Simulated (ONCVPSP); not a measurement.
# Li: ONCV pseudisation with PBEsol, fully relativistic reference atom.

ONCVPSP 4.0.1 was run on this input:

```
# ATOM AND REFERENCE CONFIGURATION
# atsym  z   nc   nv     iexc    psfile
  Li 3.00    0    3  -116133      upf
#
#   n    l    f
    1    0    2.00
    2    0    0.50
    2    1    0.50
#
# PSEUDOPOTENTIAL AND OPTIMIZATION
# lmax
    2
#
#   l,   rc,      ep,       ncon, nbas, qcut
    0    1.35    0.00    4    8   10.10
    1    4.00    0.00    4    7    2.40
    2    3.80    0.31    4    8    2.30
#
# LOCAL POTENTIAL
# lloc, lpopt,  rc(5),   dvloc0
    4    4    0.95    4.00
#
# VANDERBILT-KLEINMAN-BYLANDER PROJECTORs
# l, nproj, debl
    0    2    1.80
    1    2    0.60
    2    3    3.10
#
# MODEL CORE CHARGE
# icmod, fcfact, rcfact
    0    0.00    0.00
#
# LOG DERIVATIVE ANALYSIS
# epsh1, epsh2, depsh
   -3.00    5.00    0.02
#
# OUTPUT GRID
# rlmax, drl
    6.00    0.01
#
# TEST CONFIGURATIONS
# ncnf
    4
# nvcnf
#   n    l    f
    3
    1    0    2.00
    2    0    1.00
    2    1    0.00
#
    3
    1    0    2.00
    2    0    0.00
    2    1    0.00
#
    3
    1    0    2.00
    2    0    0.50
    2    1    0.00
#
    3
    1    0    1.00
    2    0    1.00
    2    1    0.00
#
```

Command:

```bash
oncvpspr.x < Li.dat > Li.out
```

Output (shortened: citation, most of the input echo, consistency checks and plot data are left out):

```
ONCVPSP  (Optimized Norm-Conservinng Vanderbilt PSeudopotential)
relativistic version 4.0.1

#   n    l    f        energy (Ha)
    1    0    2.00    -1.9169604D+00
    2    0    0.50    -1.1324725D-01
    2    1    0.50    -4.8468728D-02    -4.8473011D-02

Reference configufation results
  iterations    22
  all-electron total energy (Ha)   -7.35538627D+00

Begin loop to  construct optimized pseudo wave functions
and semi-local pseudopoentials for all angular momenta

Calculating optimized projector #   1

 for l=   0

    Fraction of norm inside rc  0.962978
    Optimizing pswf for qcut=  10.11 a_B^-1,  ecut=  51.12 Ha
    Residual kinetic energy error=  2.53D-07 Ha

    Energy error per electron        Cutoff
         Ha          eV             Ha
         0.01000     0.27211       25.32
         0.00100     0.02721       32.66
         0.00010     0.00272       38.86
         0.00001     0.00027       43.90

Calculating optimized projector #   2

 for l=   0

    Fraction of norm inside rc  0.023731
    Optimizing pswf for qcut=  10.11 a_B^-1,  ecut=  51.12 Ha
    Residual kinetic energy error=  5.78D-08 Ha

    Energy error per electron        Cutoff
         Ha          eV             Ha
         0.01000     0.27211       13.64
         0.00100     0.02721       24.24
         0.00010     0.00272       32.51
         0.00001     0.00027       38.73

   Wellstate for l =  1  n =  4 kap= -2
     eigenvalue =   0.5515
     asymptotic potential =   1.0515
     half-point radius =  8.2791

Calculating optimized projector #   1

 for l=   1

    Fraction of norm inside rc  0.387270
    Optimizing pswf for qcut=   2.40 a_B^-1,  ecut=   2.89 Ha
    Residual kinetic energy error=  2.23D-05 Ha

    Energy error per electron        Cutoff
         Ha          eV             Ha
         0.01000     0.27211        0.74
         0.00100     0.02721        1.61
         0.00010     0.00272        2.43
         0.00001     0.00027        4.24

Calculating optimized projector #   2

 for l=   1

    Fraction of norm inside rc  0.305250
    Optimizing pswf for qcut=   2.40 a_B^-1,  ecut=   2.89 Ha
    Residual kinetic energy error=  2.49D-03 Ha

    Energy error per electron        Cutoff
         Ha          eV             Ha
         0.01000     0.27211        2.18
         0.00100     0.02721        3.67
         0.00010     0.00272       10.27
         0.00001     0.00027       12.58

   Wellstate for l =  1  n =  4 kap=  1
     eigenvalue =   0.5515

Calculating optimized projector #   1

 for l=   1

    Fraction of norm inside rc  0.387315
    Optimizing pswf for qcut=   2.40 a_B^-1,  ecut=   2.89 Ha
    Residual kinetic energy error=  2.23D-05 Ha

    Energy error per electron        Cutoff
         Ha          eV             Ha
         0.01000     0.27211        0.74
         0.00100     0.02721        1.61
         0.00010     0.00272        2.43
         0.00001     0.00027        4.25

Calculating optimized projector #   2

 for l=   1

    Fraction of norm inside rc  0.305271
    Optimizing pswf for qcut=   2.40 a_B^-1,  ecut=   2.89 Ha
    Residual kinetic energy error=  2.49D-03 Ha

    Energy error per electron        Cutoff
         Ha          eV             Ha
         0.01000     0.27211        2.18
         0.00100     0.02721        3.67
         0.00010     0.00272       10.27
         0.00001     0.00027       12.58

   Wellstate for l =  2  n =  4 kap= -3
     eigenvalue =   0.3100
     asymptotic potential =   0.8100
     half-point radius = 10.6064

   Wellstate for l =  2  n =  8 kap= -3
     eigenvalue =   3.4100
     asymptotic potential =   3.9100
     half-point radius =  6.8868

   Wellstate for l =  2  n = 10 kap= -3
     eigenvalue =   6.5100
     asymptotic potential =   7.0100
     half-point radius =  6.3119

Calculating optimized projector #   1

 for l=   2

    Fraction of norm inside rc  0.242954
    Optimizing pswf for qcut=   2.30 a_B^-1,  ecut=   2.64 Ha
    Residual kinetic energy error=  3.08D-05 Ha

    Energy error per electron        Cutoff
         Ha          eV             Ha
         0.01000     0.27211        0.85
         0.00100     0.02721        1.36
         0.00010     0.00272        2.27
         0.00001     0.00027        4.36

Calculating optimized projector #   2

 for l=   2

    Fraction of norm inside rc  0.197816
    Optimizing pswf for qcut=   2.30 a_B^-1,  ecut=   2.64 Ha
    Residual kinetic energy error=  2.20D-01 Ha

    Energy error per electron        Cutoff
         Ha          eV             Ha
         0.01000     0.27211       18.51
         0.00100     0.02721       22.58
         0.00010     0.00272       30.11
         0.00001     0.00027       46.70

Calculating optimized projector #   3

 for l=   2

    Fraction of norm inside rc  0.169671
    Optimizing pswf for qcut=   2.30 a_B^-1,  ecut=   2.64 Ha
    Residual kinetic energy error=  1.51D+00 Ha

    Energy error per electron        Cutoff
         Ha          eV             Ha
         0.01000     0.27211       22.48
         0.00100     0.02721       27.63
         0.00010     0.00272       36.51
         0.00001     0.00027       58.76

   Wellstate for l =  2  n =  3 kap=  2
     eigenvalue =   0.3100

   Wellstate for l =  2  n =  8 kap=  2
     eigenvalue =   3.2029

   Wellstate for l =  2  n = 10 kap=  2
     eigenvalue =   6.5100

Calculating optimized projector #   1

 for l=   2

    Fraction of norm inside rc  0.143033
    Optimizing pswf for qcut=   2.30 a_B^-1,  ecut=   2.64 Ha
    Residual kinetic energy error=  5.48D-06 Ha

    Energy error per electron        Cutoff
         Ha          eV             Ha
         0.01000     0.27211        0.46
         0.00100     0.02721        0.93
         0.00010     0.00272        1.61
         0.00001     0.00027        2.51

Calculating optimized projector #   2

 for l=   2

    Fraction of norm inside rc  0.197822
    Optimizing pswf for qcut=   2.30 a_B^-1,  ecut=   2.64 Ha
    Residual kinetic energy error=  2.04D-01 Ha

    Energy error per electron        Cutoff
         Ha          eV             Ha
         0.01000     0.27211       15.98
         0.00100     0.02721       21.71
         0.00010     0.00272       27.72
         0.00001     0.00027       44.33

Calculating optimized projector #   3

 for l=   2

    Fraction of norm inside rc  0.169679
    Optimizing pswf for qcut=   2.30 a_B^-1,  ecut=   2.64 Ha
    Residual kinetic energy error=  1.50D+00 Ha

    Energy error per electron        Cutoff
         Ha          eV             Ha
         0.01000     0.27211       18.71
         0.00100     0.02721       26.87
         0.00010     0.00272       35.11
         0.00001     0.00027       56.27

Construct Vanderbilt / Kleinmman-Bylander projectors

B matrix Hermiticity error, ll=  0  kap= -1
   1   2    3.2775D-05

  Orthonormal projector coefficients -9.2705E+00 -2.8195E+00

B matrix Hermiticity error, ll=  1  kap= -2
   1   2   -1.8770D-06

  Orthonormal projector coefficients -9.6123E-01 -2.9144E-01

B matrix Hermiticity error, ll=  1  kap=  1
   1   2   -1.8776D-06

  Orthonormal projector coefficients -9.6070E-01 -2.9144E-01

B matrix Hermiticity error, ll=  2  kap= -3
   1   2    3.9730D-06
   1   3    6.2978D-06
   2   3    1.1513D-05

  Orthonormal projector coefficients  3.7201E+00  2.4195E+00 -3.0135E-01

B matrix Hermiticity error, ll=  2  kap=  2
   1   2   -1.0540D-06
   1   3   -1.0629D-05
   2   3    1.1537D-05

  Orthonormal projector coefficients  3.2269E+00  2.3609E+00 -2.3655E-01

 Orthonormal scalar projector coefficients, l =  1
 -9.6105E-01 -2.9144E-01 -9.1521E-09 -1.2156E-10

 Orthonormal spin-orbit projector coefficients, l =  1
 -4.7143E-04  9.2271E-05  2.3731E-05 -1.2074E-06

 Orthonormal scalar projector coefficients, l =  2
  3.4992E+00  2.3989E+00 -2.6961E-01  1.4504E-02  2.2443E-03 -1.8300E-03

 Orthonormal spin-orbit projector coefficients, l =  2
  3.3147E-01 -1.3014E-01 -9.5484E-02  8.4854E-02  1.2926E-02 -8.8420E-03

Pseudoatom total energy   -7.108045

Diagnostic tests using Vanderbilt-Kleinman-Bylander pseudopotentials
  relativistic with J = L +/- 1/2 projectors

   l  kap   rcore       rmatch      e in        delta e    norm test   slope test

   0  -1   1.3545958   1.3957243  -1.9169604   0.0000011   1.0000640   1.0000529
   0  -1   1.3545958   1.3957243  -0.1132472   0.0000005   1.0000105   1.0000090

   1  -2   4.0238541   4.1460270  -0.0484687  -0.0000001   1.0000011   1.0000137
   1   1   4.0238541   4.1460270  -0.0484730   0.0000001   1.0000014   0.9999926
   1  -2   4.0238541   4.1460270   0.5515313   0.0000016   1.0000120   1.0000120
   1   1   4.0238541   4.1460270   0.5515121   0.0000016   1.0000120   1.0000120

   2  -3   3.8129437   3.9287130   0.3100000   0.0000008   1.0000008   1.0000008
   2   2   3.8129437   3.9287130   0.1029259   0.0000005   0.9999977   0.9999977
run_diag_r: lschvkbbe ERROR   2   2  -3  60  3.40999999E+00  3.80099999E+00
   2  -3   3.8129437   3.9287130   3.4100000   0.3910000   4.4312992   0.0785395
run_diag_r: lschvkbbe ERROR   2   2   2  60  3.40998515E+00  3.80098366E+00
   2   2   3.8129437   3.9287130   3.4099851   0.3909985   0.2616088   0.0229028
   2  -3   3.8129437   3.9287130   6.5100000   0.3164416   0.8618674   0.8618674
   2   2   3.8129437   3.9287130   6.5099755   0.2292294   0.9403839   0.9403839

Diagnostic tests using Vanderbilt-Kleinman-Bylander pseudopotentials
  relativistic with scalar and spin-orbit non-local projectors

   l  kap   rcore       rmatch      e in        delta e    norm test   slope test

   0  -1   1.3545958   1.3957243  -1.9169604   0.0000011   1.0000640   1.0000529
   0  -1   1.3545958   1.3957243  -0.1132472   0.0000005   1.0000105   1.0000090

   1  -2   4.0238541   4.1460270  -0.0484687  -0.0000001   1.0000011   1.0000139
   1   1   4.0238541   4.1460270  -0.0484730   0.0000001   1.0000014   0.9999929
   1  -2   4.0238541   4.1460270   0.5515313   0.0000016   1.0000120   1.0000120
   1   1   4.0238541   4.1460270   0.5515121   0.0000016   1.0000120   1.0000120

   2  -3   3.8129437   3.9287130   0.3100000  -0.0001727   1.0000552   1.0000552
   2   2   3.8129437   3.9287130   0.1029259  -0.0001581   1.0000555   1.0000555
run_diag_r: lschvkbbe ERROR   2   2  -3  60  3.40999999E+00  3.80099999E+00
   2  -3   3.8129437   3.9287130   3.4100000   0.3910000   4.6848604   0.0792148
run_diag_r: lschvkbbe ERROR   2   2   2  60  3.40998515E+00  3.80098366E+00
   2   2   3.8129437   3.9287130   3.4099851   0.3909985   0.2693876   0.0234358
   2  -3   3.8129437   3.9287130   6.5100000   0.3161513   0.8615054   0.8615054
   2   2   3.8129437   3.9287130   6.5099755   0.2289030   0.9400885   0.9400885

Ghost test for J = L + 1/2

 Testing for bound ghosts
   n   l    E NL Schr. Eq   E Basis Diag.   E Cutoff

   1   0       -1.916959       -1.916937    143.54
   2   0       -0.113247        0.105874    143.54

   2   1       -0.048469       -0.046391     13.64

 Testing for highly-localized positive-energy ghosts
       l    <radius>/rc     E Basis Diag.   E Cutoff

       2        0.426955        6.645995     30.29  WARNING - GHOST(+)

Ghost test for J = L - 1/2

 Testing for bound ghosts
   n   l    E NL Schr. Eq   E Basis Diag.   E Cutoff

   1   0       -1.916959       -1.916937    143.54
   2   0       -0.113247        0.105874    143.54

   2   1       -0.048473       -0.046395     13.64

 Testing for highly-localized positive-energy ghosts
       l    <radius>/rc     E Basis Diag.   E Cutoff

       2        0.399091        6.618877     30.29  WARNING - GHOST(+)

Test configuration 0

   n   l kap    f        eae           eps        diff
   1   0  -1  2.0000   -1.91696037   -1.91695928    1.09E-06
   2   0  -1  0.5000   -0.11324725   -0.11324673    5.17E-07
   2   1  -2  0.3333   -0.04846873   -0.04846878   -5.62E-08
   2   1   1  0.1667   -0.04847301   -0.04847293    8.05E-08

    Total energies and differences
      AE_ref= -7.35538627E+00  AE_tst= -7.35538627E+00  dif=  0.00E+00
      PS_ref= -7.10804537E+00  PS_tst= -7.10804537E+00  dif= -3.11E-14
      PSP excitation error=  3.11E-14

Test configuration 1

   n   l kap    f        eae           eps        diff
   1   0  -1  2.0000   -1.88790719   -1.88730691    6.00E-04
   2   0  -1  1.0000   -0.10370396   -0.10344437    2.60E-04
   2   1  -2  0.0000   -0.03878919   -0.03878919    0.00E+00
   2   1   1  0.0000   -0.03879323   -0.03879323    0.00E+00

    Total energies and differences
      AE_ref= -7.35538627E+00  AE_tst= -7.38781639E+00  dif= -3.24E-02
      PS_ref= -7.10804537E+00  PS_tst= -7.14037978E+00  dif= -3.23E-02
      PSP excitation error= -9.57E-05

Test configuration 2

   n   l kap    f        eae           eps        diff
   1   0  -1  2.0000   -2.19923688   -2.19667862    2.56E-03
   2   0  -1  0.0000   -0.24577610   -0.24577610    0.00E+00
   2   1  -2  0.0000   -0.17118780   -0.17118780    0.00E+00
   2   1   1  0.0000   -0.17120167   -0.17120167    0.00E+00

    Total energies and differences
      AE_ref= -7.35538627E+00  AE_tst= -7.19720857E+00  dif=  1.58E-01
      PS_ref= -7.10804537E+00  PS_tst= -6.95024569E+00  dif=  1.58E-01
      PSP excitation error=  3.78E-04

Test configuration 3

   n   l kap    f        eae           eps        diff
   1   0  -1  2.0000   -2.03019889   -2.02876469    1.43E-03
   2   0  -1  0.5000   -0.19286231   -0.19238546    4.77E-04
   2   1  -2  0.0000   -0.12010194   -0.12010194    0.00E+00
   2   1   1  0.0000   -0.12010907   -0.12010907    0.00E+00

    Total energies and differences
      AE_ref= -7.35538627E+00  AE_tst= -7.31383596E+00  dif=  4.16E-02
      PS_ref= -7.10804537E+00  PS_tst= -7.06658341E+00  dif=  4.15E-02
      PSP excitation error=  8.83E-05

Test configuration 4

   n   l kap    f        eae           eps        diff
   1   0  -1  1.0000   -3.13083123   -3.02682870    1.04E-01
   2   0  -1  1.0000   -0.45163429   -0.44710233    4.53E-03
   2   1  -2  0.0000   -0.36705474   -0.36705474    0.00E+00
   2   1   1  0.0000   -0.36709942   -0.36709942    0.00E+00

    Total energies and differences
      AE_ref= -7.35538627E+00  AE_tst= -4.89706334E+00  dif=  2.46E+00
      PS_ref= -7.10804537E+00  PS_tst= -4.69584355E+00  dif=  2.41E+00
      PSP excitation error=  4.61E-02
```

The run took about 14 s on one core of a shared server CPU.
